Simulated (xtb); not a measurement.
C4H5, charge -1, singlet, geometry from GFN2-xTB; GFN2-xTB with ALPB(water) in xtb 6.7.1.

A correct input:

xtb was given this input:
```
$ xtb mol.xyz --gfn 2 --chrg -1 --uhf 0 --alpb water --json

# file mol.xyz
9

C     -0.01348128     1.18155902     0.44895058
C      0.00640291    -1.09047136     0.32460397
C      0.75400431     0.06221722    -0.26521490
C     -0.75049844     0.04972316    -0.27751056
H     -0.01520664     2.09591209    -0.26903994
H     -0.00145211    -1.21255464     1.40980063
H      0.01870869    -2.05397794    -0.20208349
H      1.39180994    -0.01229614    -1.15053042
H     -1.37242485    -0.03525157    -1.17312134
```

It converges to -11.21248 Eh.

Edit:
```diff
-$ xtb mol.xyz --gfn 2 --chrg -1 --uhf 0 --alpb water --json
+$ xtb mol.xyz --gfn 2 --chrg -1 --uhf 0 --alpb water --iterations 3 --json
```

Question: Predict the outcome of the edited job.

Answer: --iterations 3 is too few SCF cycles. The run doesn't converge: `-1- scf: Self consistent charge iterator did not converge`.

Edit:
```diff
-$ xtb mol.xyz --gfn 2 --chrg -1 --uhf 0 --alpb water --json
+$ xtb mol.xyz --gfn 3 --chrg -1 --uhf 0 --alpb water --json
```

Question: What happens when this is run?

Answer: --gfn 3 names no method. The program accepts it and gives the same energy as the correct input, -11.21248 Eh, so here the slip does no harm.

Edit:
```diff
-$ xtb mol.xyz --gfn 2 --chrg -1 --uhf 0 --alpb water --json
+$ xtb mol.xyz --gfn 2 --chrg -1 --uhf 0 --json
 # file mol.xyz
-9
+8
```

Question: What does the program do after this edit?

Answer: The first line of the XYZ file counts one atom too few, so the last H is not read, and dropping `--alpb water` removes the solvent. The run ends without an error, but it treats gas-phase C4H4⁻, with one unpaired electron despite `--uhf 0`, and so gives the wrong result: -10.53545 Eh against -11.21248 Eh for the correct input (424.8 kcal/mol, from the lost atom and the lost solvent together; the solvation term of the correct run is -0.100 Eh). Signs, with both changes acting: gap 5.11 eV in place of 4.98 eV; gradient norm 0.085 Eh/bohr in place of 0.015 Eh/bohr.

Edit:
```diff
 9
-
```

Question: What happens when this is run?

Answer: The XYZ file lacks its comment line. The program stops before any SCF cycle: `-1- Error: Atom number missmatch in xyz file`.
